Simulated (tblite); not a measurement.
Record of a relaxation.

Species: C6H11BFN.
Atom-mapped SMILES: `[CH3:1][C:2]#[N+:3][BH2-:4][C@@H:5]1[CH2:6][CH2:7][C@H:8]1[F:9]` (hydrogens: H10, H11, H12 on C1; H13, H14 on B4; H15 on C5; H16, H17 on C6; H18, H19 on C7; H20 on C8)
Bond orders are those of one Lewis drawing.

Computed with GFN2-xTB (tblite), gas phase: L-BFGS steps from a force-field or distance-geometry start until the largest atomic force falls under 0.01 eV/Å. 4 of its 122 geometries are shown.

Step 0: E = -742.8492 eV, largest atomic force 2.502 eV/Å
```
atom  x, y, z in Å  |  force x, y, z in eV/Å
C1      3.808   -1.098    0.171   -1.029   0.395   0.079
C2      2.578   -0.280    0.117    2.061  -1.413   0.127
N3      1.629    0.352    0.094   -1.419   1.058  -0.094
B4      0.380    1.183    0.037    0.329   0.094   0.334
C5     -0.836    0.292   -0.547    0.627   0.038  -0.739
C6     -2.199    0.991   -0.506   -0.190   0.853  -0.078
C7     -2.714   -0.082    0.435   -0.730  -0.172   0.711
C8     -1.354   -0.776    0.401   -0.307  -0.204  -0.031
F9     -1.433   -2.022   -0.217    0.291  -0.052   0.643
H10     4.331   -0.907    1.129   -0.291  -0.098  -0.566
H11     3.528   -2.171    0.104    0.180   0.676   0.047
H12     4.452   -0.828   -0.680   -0.206  -0.105   0.342
H13     0.559    2.124   -0.644    0.415   0.137  -0.337
H14     0.123    1.553    1.143    0.250  -0.220   0.149
H15    -0.614   -0.097   -1.567   -0.106   0.013   0.673
H16    -2.716    0.978   -1.475    0.114   0.449   0.321
H17    -2.183    2.001   -0.024   -0.061  -0.708  -0.758
H18    -2.956    0.309    1.449   -0.198  -0.463  -0.683
H19    -3.531   -0.687   -0.007    0.399   0.287   0.595
H20    -0.858   -0.824    1.398   -0.129  -0.564  -0.737
```

Step 40: E = -743.1650 eV, largest atomic force 0.113 eV/Å
```
atom  x, y, z in Å  |  force x, y, z in eV/Å
C1      3.617   -1.161    0.118   -0.024  -0.001  -0.004
C2      2.528   -0.232    0.116   -0.041   0.023  -0.015
N3      1.639    0.496    0.099    0.027   0.039  -0.003
B4      0.450    1.361    0.046   -0.072   0.036   0.043
C5     -0.777    0.382   -0.452    0.060   0.008  -0.049
C6     -2.207    0.967   -0.486    0.066   0.028   0.021
C7     -2.712   -0.215    0.356    0.015  -0.013  -0.018
C8     -1.273   -0.723    0.492    0.015   0.047   0.001
F9     -1.066   -2.019    0.029   -0.029   0.104   0.035
H10     4.193   -1.078    1.040   -0.072   0.002   0.024
H11     3.209   -2.168    0.030    0.055  -0.026   0.016
H12     4.281   -0.965   -0.724   -0.037   0.010  -0.039
H13     0.691    2.223   -0.746   -0.016  -0.104   0.031
H14     0.297    1.786    1.151   -0.011  -0.057  -0.017
H15    -0.522   -0.057   -1.417   -0.005  -0.074  -0.059
H16    -2.647    1.050   -1.480    0.005   0.010   0.061
H17    -2.292    1.925    0.021    0.007   0.040   0.009
H18    -3.192    0.050    1.298    0.014  -0.032  -0.035
H19    -3.356   -0.900   -0.191    0.036  -0.054   0.003
H20    -0.866   -0.713    1.508    0.009   0.013  -0.007
```

Step 81: E = -743.1994 eV, largest atomic force 0.014 eV/Å
```
atom  x, y, z in Å  |  force x, y, z in eV/Å
C1      3.413   -1.261    0.082   -0.001  -0.003   0.004
C2      2.438   -0.216    0.071   -0.004  -0.003   0.005
N3      1.652    0.622    0.063    0.000  -0.006   0.002
B4      0.470    1.501    0.017   -0.001   0.009   0.005
C5     -0.728    0.469   -0.420    0.010  -0.010   0.000
C6     -2.195    0.950   -0.428    0.006   0.003   0.003
C7     -2.611   -0.364    0.251   -0.005  -0.004   0.003
C8     -1.142   -0.613    0.584   -0.002  -0.011   0.000
F9     -0.672   -1.894    0.325    0.010   0.001  -0.010
H10     3.983   -1.230    1.010    0.003   0.008   0.005
H11     2.903   -2.223    0.009   -0.008   0.007  -0.005
H12     4.092   -1.148   -0.763   -0.006  -0.001   0.001
H13     0.687    2.338   -0.800   -0.006  -0.012  -0.004
H14     0.333    1.936    1.118   -0.005   0.011  -0.006
H15    -0.498   -0.015   -1.372    0.001  -0.007  -0.007
H16    -2.632    1.145   -1.405   -0.001   0.010   0.002
H17    -2.349    1.817    0.210    0.005  -0.003   0.007
H18    -3.298   -0.298    1.093    0.002   0.001  -0.002
H19    -2.982   -1.103   -0.459    0.001   0.008   0.007
H20    -0.871   -0.405    1.624    0.004   0.001  -0.011
```

Step 121: E = -743.2044 eV, largest atomic force 0.010 eV/Å
```
atom  x, y, z in Å  |  force x, y, z in eV/Å
C1      3.348   -1.282    0.171   -0.003  -0.004  -0.002
C2      2.398   -0.217    0.094    0.003  -0.004   0.003
N3      1.634    0.638    0.034   -0.001   0.009  -0.002
B4      0.472    1.539   -0.069   -0.003  -0.007  -0.005
C5     -0.741    0.511   -0.474   -0.001  -0.001  -0.001
C6     -2.211    0.963   -0.343   -0.005   0.002   0.004
C7     -2.558   -0.406    0.263    0.000   0.003   0.000
C8     -1.066   -0.632    0.494    0.008  -0.001  -0.001
F9     -0.575   -1.883    0.147   -0.001  -0.006  -0.002
H10     3.920   -1.205    1.096   -0.002  -0.003   0.001
H11     2.813   -2.233    0.155   -0.007   0.001   0.004
H12     4.029   -1.238   -0.679    0.000   0.004  -0.002
H13     0.719    2.331   -0.921   -0.007   0.006   0.000
H14     0.328    2.028    1.008    0.001   0.000   0.006
H15    -0.578    0.083   -1.466    0.006  -0.001   0.000
H16    -2.722    1.228   -1.266    0.000  -0.003  -0.002
H17    -2.327    1.773    0.374    0.001   0.002  -0.002
H18    -3.199   -0.420    1.144    0.007   0.003  -0.006
H19    -2.949   -1.102   -0.478    0.004   0.001   0.006
H20    -0.740   -0.464    1.525   -0.001  -0.001   0.000
```

Problem. Summarise the path.

Solution. The energy falls by 34.27 kJ/mol from step 0 to step 121; nine tenths of that is first reached at step 43. It rises by more than 0.2 meV at steps 1 and 42. The largest force goes from 2.502 to 0.010 eV/Å. Among the bonds C1–C2 changes most, from 1.478 to 1.429 Å; the atoms move by 0.513 Å rms after alignment.

The cost below is that of the whole relaxation. Time: 1.4 s. Hardware: one thread, Arm Neoverse N1 (aarch64), shared host with 64 logical CPUs at a one-minute load of 61.
